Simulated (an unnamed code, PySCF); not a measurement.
**Tl(CCH)3 in two programs**

Tl(CCH)3 (singlet), relaxed with PySCF 2.14.0, RKS BP86, Tl def2-SVP with ECP60, C def2-SVP, H def2-SVP; non-relativistic Hamiltonian with scalar-relativistic core potentials where named; density fitting; no spin-orbit coupling:

```xyz
10

Tl    0.0000    0.0000    0.0000
C     2.1339    0.0000    0.0000
C     3.3641    0.0000    0.0000
H     4.4477    0.0000    0.0000
C    -1.0669    1.8480    0.0000
C    -1.6821    2.9134    0.0000
H    -2.2238    3.8518    0.0000
C    -1.0670   -1.8480    0.0000
C    -1.6821   -2.9134    0.0000
H    -2.2239   -3.8518    0.0000
```

There the HOMO–LUMO gap is 3.93 eV. 

The same geometry by the unnamed code (PBE, PAW, a periodic box with 9 Å of vacuum):

```tsv
spin-orbit coupling	gap (eV)	largest force component (eV/Å)
without	3.98	1.00
```

**Question.** What does the run with spin-orbit coupling give?

**Answer.** gap (eV): 3.91, largest force component (eV/Å): 0.88. It took 25 s on 2 threads of AMD EPYC 9B14 (Zen 4), with other jobs on the host, peak memory 3 GiB.

The spin-orbit runs use fully relativistic datasets of their own, so changes of a few hundredths of an eV needn't come from the coupling.

The two programs differ in functional, so their gaps don't test each other.
